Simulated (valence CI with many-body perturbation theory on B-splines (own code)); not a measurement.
## Ra83+: electric-dipole lines

Computed by configuration interaction combined with many-body perturbation theory (CI+MBPT): three valence electrons over a frozen Dirac-Fock core [He], radial functions for each j: 11 s, 11 p, 10 d, 8 f, 5 g, 2 h, with the one-electron correlation potential Σ1, the two-electron term Σ2, the three-electron term Σ3, Breit, model QED; selected CI, second order for the rest, scaled by the run's own slope (own B-spline code, finite nucleus).

The last digits are not significant, and no measured levels were compared; by estimate large intervals hold to a few tenths of a per cent, small ones and those within an open d or f shell to about a per cent.

Lines 201 to 250 of 587 in falling wavelength, among levels below 202870 × 10³ cm⁻¹, chosen from the strongest by gf and those to the six lowest levels. Wavelengths and rates use the calculated energies. Electric multipoles are in the length gauge, E1 and E2 with the static RPA response of the core. Weak lines are less certain than strong ones. Lines between different terms over intervals too small for the method are left out, as are lines whose strength nearly cancels. The highest levels of a list are the least certain.

Levels are named by their leading jj configuration (3d3/2^4 stands for four electrons in 3d with j = 3/2), which in mixed levels can hold well under half, so a name can repeat and another be missing. Letters in brackets count levels of one name in rising energy.

```tsv
λ vac (nm)	Upper	Lower	A (s⁻¹)	S (a.u.) with core polarisation	S without
0.5328	(2s 2p1/2 5d5/2) J=5/2 [a]	(2s 2p1/2 4p3/2) J=3/2 [a]	6.98e+13	3.12e-02	3.12e-02
0.5327	(2s 2p1/2 5d5/2) J=3/2	(2s 2p1/2 4p3/2) J=3/2 [b]	1.63e+13	4.85e-03	4.85e-03
0.5326	(2s 2p1/2 5d5/2) J=5/2 [b]	(2s 2p1/2 4p3/2) J=5/2	1.05e+13	4.72e-03	4.72e-03
0.5323	(2s^2 5d5/2) J=5/2	(2s^2 4p3/2) J=3/2	7.01e+13	3.13e-02	3.13e-02
0.4971	(2s 2p1/2 5p1/2) J=3/2	(2s 2p1/2 4s) J=1/2 [b]	1.96e+13	4.74e-03	4.74e-03
0.4953	(2p1/2^2 5p1/2) J=1/2	(2p1/2^2 4s) J=1/2	4.21e+13	5.05e-03	5.05e-03
0.4950	(2s 2p1/2 5p1/2) J=1/2 [a]	(2s 2p1/2 4s) J=1/2 [a]	4.40e+13	5.27e-03	5.27e-03
0.4948	(2s 2p1/2 5p1/2) J=3/2	(2s 2p1/2 4s) J=3/2	2.50e+13	5.98e-03	5.98e-03
0.4942	(2s^2 5p1/2) J=1/2	(2s^2 4s) J=1/2	4.52e+13	5.38e-03	5.38e-03
0.4934	(2s 2p1/2 5p1/2) J=1/2 [b]	(2s 2p1/2 4s) J=3/2	3.89e+13	4.62e-03	4.62e-03
0.4646	(2s 2p1/2 5d3/2) J=3/2 [b]	(2s 2p1/2 4p1/2) J=1/2 [b]	2.56e+13	5.06e-03	5.06e-03
0.4645	(2s 2p1/2 5d3/2) J=1/2	(2s 2p1/2 4p1/2) J=1/2 [b]	3.94e+13	3.90e-03	3.90e-03
0.4627	(2s^2 5d3/2) J=3/2	(2s^2 4p1/2) J=1/2	4.59e+13	8.97e-03	8.97e-03
0.4626	(2p1/2^2 5d3/2) J=3/2	(2p1/2^2 4p1/2) J=1/2	4.41e+13	8.61e-03	8.61e-03
0.4625	(2s 2p1/2 5d3/2) J=3/2 [a]	(2s 2p1/2 4p1/2) J=1/2 [a]	4.50e+13	8.79e-03	8.79e-03
0.4622	(2s 2p1/2 5d3/2) J=5/2	(2s 2p1/2 4p1/2) J=3/2	4.55e+13	1.33e-02	1.33e-02
0.4618	(2s 2p1/2 5d3/2) J=3/2 [b]	(2s 2p1/2 4p1/2) J=3/2	2.00e+13	3.89e-03	3.89e-03
0.4575	(2p1/2^2 5p3/2) J=3/2	(2p1/2^2 4s) J=1/2	1.83e+13	3.46e-03	3.46e-03
0.4574	(2s 2p1/2 5p3/2) J=3/2 [a]	(2s 2p1/2 4s) J=1/2 [a]	1.92e+13	3.63e-03	3.63e-03
0.4571	(2s^2 5p3/2) J=3/2	(2s^2 4s) J=1/2	1.97e+13	3.71e-03	3.71e-03
0.4570	(2s 2p1/2 5p3/2) J=5/2	(2s 2p1/2 4s) J=3/2	1.95e+13	5.52e-03	5.52e-03
0.3487	(2p3/2^2 3d5/2) J=7/2	(2s 2p3/2 3d5/2) J=5/2 [b]	1.96e+13	3.28e-03	3.29e-03
0.3485	(2p3/2^2 3p3/2) J=5/2	(2s 2p3/2 3p3/2) J=3/2 [b]	2.90e+13	3.63e-03	3.64e-03
0.3468	(2s 2p3/2^2) J=5/2	(2s^2 2p3/2) J=3/2	1.67e+13	2.06e-03	2.06e-03
0.3467	(2p3/2^2 3d5/2) J=9/2	(2s 2p3/2 3d5/2) J=7/2 [b]	4.21e+13	8.66e-03	8.67e-03
0.3467	(2p3/2^2 3d5/2) J=7/2	(2s 2p3/2 3d5/2) J=7/2 [b]	1.69e+13	2.78e-03	2.78e-03
0.3462	(2p3/2^2 3p3/2) J=7/2	(2s 2p3/2 3p3/2) J=5/2 [b]	5.22e+13	8.55e-03	8.56e-03
0.3457	(2p3/2^2 3s) J=5/2	(2s 2p3/2 3s) J=3/2 [b]	4.39e+13	5.37e-03	5.38e-03
0.3453	(2p3/2^2 3d3/2) J=7/2	(2s 2p3/2 3d3/2) J=5/2 [b]	4.45e+13	7.23e-03	7.24e-03
0.3451	(2p3/2^2 3p1/2) J=5/2	(2s 2p3/2 3p1/2) J=3/2 [b]	4.98e+13	6.07e-03	6.07e-03
0.3451	(2p3/2^2 3p1/2) J=3/2	(2s 2p3/2 3p1/2) J=1/2	4.21e+13	3.42e-03	3.42e-03
0.3448	(2p3/2^2 3d3/2) J=3/2 [a]	(2s 2p3/2 3d3/2) J=3/2 [b]	3.25e+13	2.63e-03	2.63e-03
0.3447	(2p3/2^2 3d3/2) J=5/2	(2s 2p3/2 3d3/2) J=3/2 [b]	3.56e+13	4.32e-03	4.32e-03
0.3438	(2p3/2^2 3d5/2) J=5/2 [a]	(2s 2p3/2 3d5/2) J=3/2 [b]	2.28e+13	2.75e-03	2.75e-03
0.3437	(2p3/2^2 3d5/2) J=5/2 [a]	(2s 2p3/2 3d5/2) J=5/2 [b]	2.61e+13	3.14e-03	3.14e-03
0.3437	(2p3/2^2 3d5/2) J=3/2	(2s 2p3/2 3d5/2) J=3/2 [b]	3.45e+13	2.76e-03	2.76e-03
0.3435	(2p1/2 2p3/2^2) J=3/2	(2s 2p1/2 2p3/2) J=1/2	4.28e+13	3.43e-03	3.43e-03
0.3433	(2p3/2^2 3s) J=3/2	(2s 2p3/2 3s) J=1/2	4.15e+13	3.31e-03	3.32e-03
0.3426	(2p3/2^2 3p3/2) J=3/2 [a]	(2s 2p3/2 3p3/2) J=1/2 [b]	4.32e+13	3.43e-03	3.44e-03
0.3416	(2p1/2 2p3/2^2) J=5/2	(2s 2p1/2 2p3/2) J=3/2 [b]	5.28e+13	6.23e-03	6.23e-03
0.3406	(2p1/2 2p3/2 3d5/2) J=3/2 [a]	(2s 2p1/2 3d5/2) J=3/2	2.74e+13	2.14e-03	2.14e-03
0.3405	(2p1/2 2p3/2 3d5/2) J=5/2 [a]	(2s 2p1/2 3d5/2) J=5/2 [b]	2.19e+13	2.56e-03	2.57e-03
0.3401	(2p3/2^3) J=3/2	(2s 2p3/2^2) J=3/2	1.07e+14	8.33e-03	8.34e-03
0.3401	(2p1/2 2p3/2 3s) J=3/2 [b]	(2s 2p1/2 3s) J=1/2 [b]	4.02e+13	3.12e-03	3.13e-03
0.3399	(2p1/2 2p3/2 3d3/2) J=5/2 [a]	(2s 2p1/2 3d3/2) J=5/2	2.77e+13	3.23e-03	3.23e-03
0.3399	(2p1/2 2p3/2 3d5/2) J=9/2	(2s 2p1/2 3d5/2) J=7/2	4.54e+13	8.80e-03	8.81e-03
0.3398	(2p1/2 2p3/2 3p3/2) J=7/2	(2s 2p1/2 3p3/2) J=5/2	4.93e+13	7.64e-03	7.64e-03
0.3387	(2p1/2 2p3/2 3d5/2) J=5/2 [b]	(2s 2p1/2 3d5/2) J=3/2	2.06e+13	2.37e-03	2.37e-03
0.3387	(2p3/2^2 3d5/2) J=5/2 [b]	(2s 2p3/2 3d5/2) J=5/2 [b]	3.84e+13	4.41e-03	4.42e-03
0.3387	(2s 2p3/2 3d5/2) J=7/2 [b]	(2s^2 3d5/2) J=5/2	6.11e+13	9.37e-03	9.38e-03
```

Run time: a run of the calculation behind this took 1.7 min of wall time on one thread of Arm Neoverse V2. The host was shared with other jobs.
